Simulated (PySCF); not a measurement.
Job file and geometry (Å, from GFN2-xTB) of an NMR shielding run on `N#C[C@]1(C)CCN[CH2][GeH2]1`, C6H12GeN2, GIAO PBE0/pcSseg-1 NMR shielding, non-relativistic, gas phase in PySCF 2.14.0, density-fitted response routines; density fitting, a coarse starting grid and PySCF grid level 2 are the driver's defaults:

```
$ OMP_NUM_THREADS=1 python probes_run.py task.json out

{"job": {"kind": "nmr", "xc": "PBE0", "basis": "pcSseg-1"}, "charge": 0, "multiplicity": 1}
C      2.449219    -0.241865     0.226064
C      0.993462    -0.095619    -0.219120
C      0.929136    -0.064836    -1.650592
N      0.853756    -0.013221    -2.792864
C      0.134315    -1.252085     0.310241
C     -1.335209    -1.153719    -0.104698
N     -2.018257    -0.092038     0.616796
C     -1.776702     1.228791     0.063879
Ge     0.135617     1.608782     0.424509
H      2.506699    -0.207147     1.313482
H      3.055007     0.567543    -0.180002
H      2.863953    -1.191293    -0.114175
H      0.540350    -2.203100    -0.047930
H      0.181807    -1.248570     1.402547
H     -1.825382    -2.097537     0.147657
H     -1.399223    -1.018512    -1.197950
H     -3.015601    -0.279848     0.631316
H     -2.430043     1.943975     0.564062
H     -1.982567     1.281936    -1.016762
H      0.708280     2.816712    -0.275187
H      0.422463     1.728591     1.898253
```

**Question.** What does the program print?

**Answer.** 
```
coarse grid: 78400 points
cycle   1  E = -2421.3084855240  dE =  4.581e-01  |g| = 9.683e-01  |ddm| = 4.273e+00
cycle   2  E = -2421.1817677117  dE =  1.267e-01  |g| = 1.211e+00  |ddm| = 1.478e+00
cycle   3  E = -2421.3786000998  dE = -1.968e-01  |g| = 3.813e-01  |ddm| = 1.098e+00
cycle   4  E = -2421.4079691294  dE = -2.937e-02  |g| = 9.510e-02  |ddm| = 3.136e-01
cycle   5  E = -2421.4095496951  dE = -1.581e-03  |g| = 1.772e-02  |ddm| = 8.474e-02
cycle   6  E = -2421.4096177248  dE = -6.803e-05  |g| = 5.257e-03  |ddm| = 2.002e-02
cycle   7  E = -2421.4096229064  dE = -5.182e-06  |g| = 1.249e-03  |ddm| = 5.705e-03
final grid: 166736 points
cycle   8  E = -2421.4096298847  dE =  2.770e-08  |g| = 1.460e-03  |ddm| = 3.627e-03
cycle   9  E = -2421.4096295499  dE =  3.348e-07  |g| = 1.996e-03  |ddm| = 3.157e-03
cycle  10  E = -2421.4096303061  dE = -7.562e-07  |g| = 2.480e-04  |ddm| = 1.758e-03
cycle  11  E = -2421.4096303185  dE = -1.238e-08  |g| = 9.644e-05  |ddm| = 2.585e-04
cycle  12  E = -2421.4096303204  dE = -1.854e-09  |g| = 1.041e-05  |ddm| = 7.435e-05
cycle  13  E = -2421.4096303204  dE = -2.456e-11  |g| = 2.832e-06  |ddm| = 1.035e-05
converged SCF energy = -2421.4096303204

GIAO shielding tensors (ppm)
atom      isotropic    diamagn.    paramagn.     s11        s22        s33       span
  0 C      159.874     242.369     -82.495    145.720    146.844    187.058     41.338
  1 C      166.383     250.007     -83.624    153.819    168.394    176.935     23.116
  2 C       57.513     261.375    -203.863    -63.009    -59.660    295.206    358.215
  3 N      -31.803     341.619    -373.422   -198.189   -171.723    274.503    472.691
  4 C      143.552     245.549    -101.997    134.894    140.251    155.512     20.618
  5 C      135.143     246.576    -111.433    114.350    131.512    159.568     45.217
  6 N      218.011     317.167     -99.156    187.595    202.238    264.200     76.605
  7 C      146.439     249.180    -102.741    120.379    134.635    184.304     63.925
  8 Ge    1462.916    2755.000   -1292.084   1379.629   1460.435   1548.682    169.053
  9 H       30.471      29.129       1.341     25.636     28.580     37.196     11.560
 10 H       29.966      28.430       1.536     25.368     27.690     36.840     11.471
 11 H       30.201      28.333       1.868     25.850     27.519     37.235     11.385
 12 H       29.879      31.298      -1.419     24.923     28.829     35.885     10.962
 13 H       30.010      31.318      -1.307     26.963     27.801     35.267      8.304
 14 H       28.693      29.744      -1.050     23.130     27.629     35.321     12.191
 15 H       28.516      31.406      -2.890     24.240     28.599     32.707      8.467
 16 H       30.567      30.659      -0.091     20.148     29.329     42.225     22.077
 17 H       28.582      29.110      -0.528     23.736     26.844     35.165     11.429
 18 H       28.628      30.333      -1.704     23.784     27.263     34.838     11.055
 19 H       27.508      29.556      -2.048     21.264     22.105     39.156     17.893
 20 H       27.773      29.797      -2.024     21.475     22.622     39.222     17.747
```

Relativistic effects, spin–orbit coupling among them, are left out; they matter for Ge and for the light atoms bonded to it.

Size and cost of the density-fitted run: 237 basis functions, 110 s wall time on 1 thread of an Arm Neoverse N1, shared host; peak memory 1.1 GiB.
